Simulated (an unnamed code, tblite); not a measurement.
Forces on Pd₁₉C (relaxed from a model of CPd19 flat piece, whose bonding it doesn't keep) at its r2SCAN-D4/def2-SVP, loosely relaxed geometry. Charge 0, multiplicity 1.

In the def2 sets Pd takes a core potential; there is no spin–orbit coupling. The xTB rows come from tblite. Single mean-field runs in def2-TZVP are fitted with def2-universal-jkfit. The geometry of the charge 0 singlet is only loosely relaxed. The restricted singlet is unstable towards broken spin symmetry in Hartree–Fock (as tested in another run); at PBE-D4/def2-TZVP this wasn't settled.

GFN1-xTB (tblite), largest force 1.11 eV/Å:

```xyz
20
positions Å, forces eV/Å
C     0.479   -2.128    0.441    0.117    0.331    0.233
Pd    2.370   -1.906    0.885    0.830   -0.173    0.233
Pd    0.627   -0.352    2.655    0.166   -0.261    0.461
Pd    2.394    0.703    0.982    0.344    0.012    0.064
Pd    0.878    2.398    2.546   -0.063    0.025    0.358
Pd    0.338   -3.375    1.969   -0.038   -0.352    0.541
Pd   -1.272   -1.450    1.038   -0.662    0.060    0.375
Pd   -0.521    1.141    0.815   -0.329    0.232    0.182
Pd    1.405    2.000   -1.020    0.278    0.022   -0.341
Pd    2.717    3.279    0.809    0.156    0.034   -0.157
Pd   -2.009   -4.081    0.855   -0.029   -0.098    0.110
Pd   -0.138   -3.304   -0.931   -0.236   -0.771   -0.759
Pd    0.707   -0.641   -0.865    0.377    0.523   -0.614
Pd   -1.834    2.666   -0.785   -0.431    0.012   -0.043
Pd    0.186    3.891    0.409   -0.101    0.418    0.105
Pd   -2.782   -2.412   -1.036   -0.298   -0.054   -0.196
Pd   -0.991   -1.418   -2.820    0.066   -0.281   -0.409
Pd   -2.177    0.095   -0.993   -0.360    0.128    0.151
Pd   -0.415    1.165   -2.667    0.079    0.120   -0.142
Pd    0.037    3.730   -2.284    0.135    0.074   -0.153
```

GFN2-xTB (tblite), largest force 1.98 eV/Å:

```
C -1.172 1.217 -0.723
Pd -0.297 0.396 -0.256
Pd -0.616 -0.515 -0.939
Pd -1.129 -0.314 -0.720
Pd -0.458 -0.798 -0.583
Pd -0.406 1.487 -0.886
Pd 1.662 0.509 -0.945
Pd 0.555 -1.015 -0.802
Pd -0.980 -1.433 0.552
Pd 0.214 -0.200 -0.242
Pd 0.466 0.199 0.609
Pd -0.101 1.127 0.654
Pd -0.605 0.676 1.196
Pd -0.215 -0.830 0.510
Pd -0.306 -0.714 0.292
Pd 0.479 0.680 0.237
Pd 0.769 -0.219 0.125
Pd 1.096 0.166 1.165
Pd 0.575 -0.492 1.003
Pd 0.469 0.075 -0.249
```

PBE-D4/def2-TZVP (unnamed code), largest force 1.08 eV/Å:

```
C 0.128 0.044 0.001
Pd 0.330 0.117 -0.097
Pd -0.007 -0.014 0.048
Pd 0.161 -0.139 -0.022
Pd -0.027 0.203 0.548
Pd 0.322 -0.624 0.822
Pd -0.213 0.277 0.018
Pd -0.048 -0.093 -0.026
Pd 0.082 -0.125 -0.049
Pd 0.344 0.252 0.002
Pd -0.387 -0.310 0.028
Pd 0.087 -0.081 -0.424
Pd -0.017 -0.026 -0.033
Pd -0.201 0.146 -0.035
Pd -0.105 0.234 -0.022
Pd -0.346 -0.121 -0.100
Pd 0.035 -0.063 -0.257
Pd -0.128 0.118 -0.018
Pd -0.001 -0.059 -0.189
Pd -0.011 0.265 -0.194
```

Wall times with 20 atoms in the input: PBE-D4/def2-TZVP single point in the unnamed code, 16 s on one NVIDIA H100 GPU, with 4 threads of AMD EPYC 7R13. The hosts and some GPUs were shared, and the unnamed code was a development build.
